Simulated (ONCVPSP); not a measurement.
Plane-wave convergence, ONCV potential for Pd

ONCVPSP 4.0.1 input, shortened (lines: element, Z, core and valence counts, functional; n l f; lmax; l rc ep ncon nbas qcut; lloc lpopt rc5 dvloc0; l nproj debl; icmod fcfact rcfact), PBE, scalar-relativistic:

```
  Pd 46.00    6    3        4      upf
    1    0    2.00
    2    0    2.00
    2    1    6.00
    3    0    2.00
    3    1    6.00
    3    2   10.00
    4    0    2.00
    4    1    6.00
    4    2   10.00
    2
    0    1.60    0.00    4    7    6.10
    1    1.10    0.00    4    7    6.80
    2    1.85    0.00    3    8    9.90
    4    1    0.90    3.00
    0    2    0.85
    1    2    0.40
    2    2    3.40
    3    3.50    1.50
```

In the s channel the program set the typed energies aside and used -3.136, 0.250 Ha. In the p channel the program set the typed energies aside and used -1.882, 0.250 Ha.

Problem. For each optimised wave give the share of its norm inside rc, the residual kinetic energy above qcut (Ha) and the cutoffs (Ha) for errors of 10, 1, 0.1 and 0.01 mHa per electron.

Solution.

```csv
wave,norm inside rc,residual KE,10 mHa,1 mHa,0.1 mHa,0.01 mHa
4s,0.962,2.6e-04,7.1,15.7,36.4,51.8
s projector 2,0.032,1.6e-04,4.7,13.4,20.3,57.1
4p,0.607,1.4e-02,26.2,104.5,125.2,171.8
p projector 2,0.043,1.8e-03,10.6,27.2,86.6,160.8
4d,0.718,2.6e-08,21.2,27.3,32.6,36.9
d projector 2,0.193,1.9e-08,23.4,29.8,35.7,40.5
```

The occupied waves need 104 Ha and 125 Ha for 1 and 0.1 mHa. 1 of 4 tests not solved or not reliable.

Timing: the ONCVPSP run behind this needed 5.7 s of wall time on one thread (processor not recorded).
